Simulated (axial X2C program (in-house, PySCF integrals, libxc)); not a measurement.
Which molecule has these constants?

Computed with an axial X2C code built on PySCF integrals, spin-free (one-electron X2C) or two-component (2c: spin–orbit coupling with atomic mean-field Coulomb and Gaunt terms, which also bring small scalar terms), in Dyall basis sets with cores contracted in-house; open shells are unrestricted.

A two-component PBE0 calculation in a Dyall 3-zeta basis gave Re = 1.854 Å, ωe = 520.3 cm⁻¹, De = 2.05 eV, Ω = 1.

Which molecule is it?
A. CBr⁻
B. CCl⁻
C. CF⁻
D. AtC⁻
E. CI⁻

B. The others have CBr⁻ 2.027 Å and 442.3 cm⁻¹ (Ω = 1); CI⁻ 2.227 Å and 400.5 cm⁻¹ (Ω = 1); CF⁻ 1.408 Å and 846.6 cm⁻¹ (Ω = 1); AtC⁻ 2.359 Å and 363.4 cm⁻¹ (Ω = 1).

Each entry is the lowest single determinant of a limited PBE0 search at one distance. De goes to single-determinant-based atoms at the same level (for ions the charge split of lowest energy) and is withheld (n/a) where an atom does not fit its ground term or J level. Main or longest-lived isotopes. One determinant is a doubtful description, or other states lie close, for CCl⁻, CBr⁻, CI⁻, CF⁻, AtC⁻; these need not be ground states, and all values refer to the states named. Some open-shell Ω = 0 determinants are out of reach, so the Ω given for CCl⁻, CBr⁻, CI⁻, CF⁻, AtC⁻ need not be the lowest component. With several unpaired electrons the Ω given is that of one determinant, not necessarily of the lowest component. Some light 2c atoms are not at their ground J level, so De misses part of their lowering (0.04 eV or less). The functionals have no current term, which raises determinants with orbital currents.

Run times: 5 timed runs behind this (inputs of 2 atoms) took 3.9 to 19 s of wall time each (median 5 s), on one thread of Arm Neoverse V1 or Arm Neoverse V2. The hosts were shared with other jobs, which can slow a run.
